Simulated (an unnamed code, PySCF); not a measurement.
HBF$_{2}$ (SMILES FBF), singlet, at a GFN2-xTB geometry, with bond 3-1 at 1.4 times its length. Base run: CASSCF(4,5)/cc-pVDZ (PySCF).

Input for PySCF:
```python
from pyscf import gto, scf, mcscf
import numpy

mol = gto.M(
    atom='''
B    -0.25925993   -0.38452831    0.08683966
H    -0.90079655   -1.33604053    0.30172369
F     1.31389698   -0.05615487    0.95884799
F    -0.62030178    0.51205163   -0.79147185
''',
    basis='cc-pvdz',
    verbose=3,
)

mf = scf.RHF(mol)
mf.kernel()
mc = mcscf.CASSCF(mf, 5, 4)
mc.fix_spin_(ss=0.0)
mc.kernel()
occ = numpy.linalg.eigvalsh(mc.fcisolver.make_rdm1(mc.ci, mc.ncas, mc.nelecas))[::-1]
ss = mc.fcisolver.spin_square(mc.ci, mc.ncas, mc.nelecas)[0]
print('natural occupations', occ.round(4), ' <S^2>', round(ss, 4))
```

Programs used: unnamed code, PySCF; a row that names a program was run with it.

The base run was repeated with changes; each row names its change, and settings that it needs were set with it.

```json
[
 {"change": "base", "ΔE vs base (mEh)": "0.000", "natural occupations": "1.98 1.96 0.04 0.02 0.00", "<S^2> of the state": "0.00", "outcome": "converged"},
 {"change": "active space = 4 electrons, 3 orbitals", "ΔE vs base (mEh)": "-", "natural occupations": "-", "<S^2> of the state": "-", "outcome": "not converged"},
 {"change": "state_average = 2 states", "ΔE vs base (mEh)": "6.275", "natural occupations": "-", "<S^2> of the state": "-", "outcome": "converged"},
 {"change": "correction = SC-NEVPT2", "ΔE vs base (mEh)": "-395.4", "natural occupations": "1.98 1.96 0.04 0.02 0.00", "<S^2> of the state": "0.00", "outcome": "converged"},
 {"change": "start = MP2 natural orbitals", "ΔE vs base (mEh)": "18.434", "natural occupations": "1.99 1.95 0.05 0.01 0.00", "<S^2> of the state": "0.00", "outcome": "converged"},
 {"change": "code = unnamed; correction = SC-NEVPT2, all electrons", "ΔE vs base (mEh)": "…", "natural occupations": "-", "<S^2> of the state": "-", "outcome": "converged"},
 {"change": "code = unnamed", "ΔE vs base (mEh)": "0.003", "natural occupations": "-", "<S^2> of the state": "-", "outcome": "converged"},
 {"change": "orbitals = fixed (CASCI)", "ΔE vs base (mEh)": "59.185", "natural occupations": "2.00 1.99 0.01 0.00 0.00", "<S^2> of the state": "0.00", "outcome": "converged"},
 {"change": "conv_tol = 1e-5", "ΔE vs base (mEh)": "0.000", "natural occupations": "1.98 1.96 0.04 0.02 0.00", "<S^2> of the state": "0.00", "outcome": "converged"},
 {"change": "active space = 2 electrons, 2 orbitals", "ΔE vs base (mEh)": "…", "natural occupations": "…", "<S^2> of the state": "0.00", "outcome": "converged"},
 {"change": "active space = 6 electrons, 8 orbitals", "ΔE vs base (mEh)": "…", "natural occupations": "…", "<S^2> of the state": "0.00", "outcome": "converged"}
]
```

**Question.** Some entries are withheld; supply them.

**Answer.** 
- code = unnamed; correction = SC-NEVPT2, all electrons, ΔE vs base (mEh): -405.7
- active space = 2 electrons, 2 orbitals, ΔE vs base (mEh): 54.125
- active space = 2 electrons, 2 orbitals, natural occupations: 1.98 0.02
- active space = 6 electrons, 8 orbitals, ΔE vs base (mEh): -52.463
- active space = 6 electrons, 8 orbitals, natural occupations: 1.98 1.98 1.96 0.04 0.02 0.02 0.00 0.00

Active orbitals are taken around the Fermi level unless the row says otherwise; CASSCF can end in different local minima, and two programs can end on different orbitals. State-averaged rows give the lowest state. PySCF's SC-NEVPT2 also correlates all electrons, so the gap between the two SC-NEVPT2 rows is a difference between the two programs' runs, not core correlation.

The unnamed code warned in this series: other orbitals give a lower active-space energy.
